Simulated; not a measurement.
Input (r2SCAN/def2-TZVPD):

Input:
```yaml
crystal:
  periodic: [false, false, false]
  atoms:
    - {symbol: Cs, position_ang: [-0.00000000, -0.00000000, -1.65715595]}
    - {symbol: I, position_ang: [0.00000000, 0.00000000, 1.71969014]}
basis:
  gaussian:
    orbitals: def2-TZVPD
hamiltonian:
  xc: {name: r2SCAN}
total_charge: -1
magnetization: {spin_polarized: true, initial_magnetization: 1}
```

End of the output:

```
integrals: 0.04 GiB planned
723 factors; their error is unknown
mean field: 0.35 GiB planned
mean field evaluation 1: about -8653.0098 eV, gradient 2.0e1 eV
mean field evaluation 2: about -8652.4657 eV, gradient 2.6e1 eV
mean field evaluation 4: about -8655.9111 eV, gradient 7.2e-1 eV
mean field evaluation 8: about -8655.9037 eV, gradient 3.7e-2 eV
mean field evaluation 16: about -8655.2894 eV, gradient 1.0e0 eV
mean field evaluation 32: about -8655.0386 eV, gradient 1.2e0 eV
mean field -8655.90371192 eV, -318.0985942307 hartree, gradient 1.1e-5 eV, S^2 0.750125; 9 other end points of the search recorded, 0 dependent functions left out
reference -8655.90381217 eV, -318.0985979150 hartree; 18, 17 occupied and 73, 74 virtual orbitals, 723 factors
Total energy: -8655.90381217 eV, -318.0985979150 hartree
```

This state (charge -1, doublet) is run at the relaxed geometry of the species with charge 0 and multiplicity 1.
